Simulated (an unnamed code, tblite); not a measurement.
Two members of one family (Series CpW(NO)2X), computed with the unnamed code in the gas phase; def2 core potentials for W, no spin–orbit coupling. The two geometries come from different levels. Singlets are spin-restricted. A dash marks a value that wasn't run or was left out as unsound. The structures are stationary points that may keep the symmetry of their start. Remarks come from the PBE and PBE0 runs and from stability tests at other levels; not every state was tested.

First: WCp(NO)2(CN) (singlet, charge 0, r2SCAN-D4/def2-SVP geometry).

Cartesian coordinates in Å:
```
W 0.787 0.022 -0.065
C -1.396 -0.298 -1.019
C -1.470 0.893 -0.240
C -1.241 0.558 1.122
C -1.017 -0.856 1.194
C -1.114 -1.384 -0.128
H -1.529 -0.366 -2.099
H -1.634 1.898 -0.631
H -1.233 1.255 1.961
H -0.825 -1.430 2.101
H -1.009 -2.433 -0.410
N 1.875 -1.028 -1.115
O 2.456 -1.799 -1.778
N 2.029 0.106 1.292
O 2.709 0.096 2.246
C 1.234 1.859 -0.962
N 1.377 2.906 -1.468
```

```
              level  HOMO (eV)  LUMO (eV)  gap (eV)  vertical IE (eV)
    PBE-D4/def2-SVP      -5.77      -4.17      1.60                 –
   PBE-D4/def2-TZVP      -5.83      -4.22      1.61              8.32
r2SCAN-D4/def2-TZVP      -6.02      -4.20      1.83              8.38
   PBE0-D4/def2-SVP      -6.92      -3.43      3.50                 –
  PBE0-D4/def2-TZVP      -6.91      -3.41      3.51              8.50
```

Metal–donor distances: 6 × C 2.09 to 2.43 Å, 2 × N 1.84 Å. The relaxed triplet lies at 1.05 eV (r2SCANh-D4/def2-TZVP) to 1.36 eV (LDA (SPW92)/def2-TZVP) from the singlet. Remarks: restricted SCF unstable in HF, spin-contaminated (⟨S²⟩ up to 2.15) (triplet).

Second: WCp(NO)2(OMe) (singlet, charge 0, PBE-D4/def2-SVP geometry).

```tsv
atom	x (Å)	y (Å)	z (Å)
W1	-0.158	0.203	0.675
C2	0.107	-1.416	-1.101
C3	0.222	-2.070	0.181
C4	1.394	-1.572	0.827
C5	2.010	-0.606	-0.050
C6	1.214	-0.525	-1.229
H7	-0.678	-1.589	-1.848
H8	-0.461	-2.829	0.580
H9	1.773	-1.884	1.809
H10	2.926	-0.037	0.154
H11	1.389	0.160	-2.069
N12	0.221	0.779	2.392
O13	0.571	0.922	3.519
N14	-1.912	-0.141	1.123
O15	-2.980	-0.590	1.392
O16	-0.216	1.921	-0.304
C17	-1.154	2.240	-1.295
H18	-1.138	1.526	-2.158
H19	-0.933	3.253	-1.704
H20	-2.197	2.255	-0.895
```

Estimate how these quantities change from the first to the second (second minus first).


```csv
level,Δ HOMO (eV),Δ LUMO (eV),Δ gap (eV),Δ vertical IE (eV)
PBE-D4/def2-SVP,1.05,0.65,-0.41,–
PBE-D4/def2-TZVP,1.04,0.65,-0.40,-0.99
r2SCAN-D4/def2-TZVP,1.03,0.66,-0.36,-0.99
PBE0-D4/def2-SVP,0.93,0.69,-0.24,–
PBE0-D4/def2-TZVP,0.91,0.69,-0.23,-0.99
```

Metal–donor distances: 5 × C 2.36 to 2.46 Å, 2 × N 1.84 to 1.85 Å, 1 × O 1.98 Å. The relaxed triplet lies at 0.53 eV (ωB97M-V/def2-TZVP) to 0.81 eV (RPA@PBE/def2-TZVP) from the singlet. Remarks: restricted SCF unstable in HF.

Time and hardware: 59 timed runs behind this (inputs of 17 to 20 atoms), on 1 to 2 threads of AMD EPYC 7R13, plus one NVIDIA H100 GPU for 43 of the runs. For example: PBE-D4/def2-TZVP single point in the unnamed code (7 runs, 17 to 20 atoms), 2.8 to 5.5 s each on one NVIDIA H100 GPU, with 2 threads; r2SCAN-D4/def2-TZVP single point in the unnamed code (7 runs, 17 to 20 atoms), 2.8 to 8.5 s each on one NVIDIA H100 GPU, with 2 threads; wB97M-V/def2-TZVP single point in the unnamed code (3 runs, 20 atoms), 4.2 to 9 s each on one NVIDIA H100 GPU, with 2 threads; PBE-D4/def2-SVP relaxation in the unnamed code (20 atoms), 20 s on one NVIDIA H100 GPU, with 2 threads. This isn't a like-for-like benchmark. The hosts and some GPUs were shared with other jobs. The unnamed code was a development build.
